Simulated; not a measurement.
Initial-state core-level shifts of neutral moscovium when its valence configuration changes from [Rn] 5f14 6d10 7s2 7p3. All-electron calculation, Dirac Kohn-Sham, PBEsol, spin-unpolarised, spherical densities, point nucleus; open shells are shared between the two j in proportion to 2j + 1. Program: a radial shooting solver on a logarithmic mesh with Libxc functionals. Shifts are changes of the shell-averaged eigenvalues in eV (positive: less bound).

valence,3p,4p,4d,5p
5f14 6d10 7p5,-4.246,-4.258,-4.256,-4.244
5f13 6d10 7s1 7p5,-17.740,-17.188,-17.127,-15.630
5f12 6d10 7s2 7p5,-31.654,-30.475,-30.349,-27.237
5f14 6d9 7s2 7p4,-4.576,-4.534,-4.534,-4.468
5f13 6d10 7s2 7p4,-15.630,-15.073,-15.013,-13.525
5f14 6d9 7s1 7p5,-6.672,-6.635,-6.634,-6.559
5f13 6d9 7s1 7p6,-22.367,-21.759,-21.697,-20.109
5f13.5 6d10 7s2 7p3.5,-7.765,-7.495,-7.466,-6.738
5f14 6d8 7s2 7p5,-9.174,-9.081,-9.081,-8.936

Run times: 10 timed runs behind this needed 0.31 to 0.33 s of wall time each (median 0.32 s), on one thread (processor not recorded).
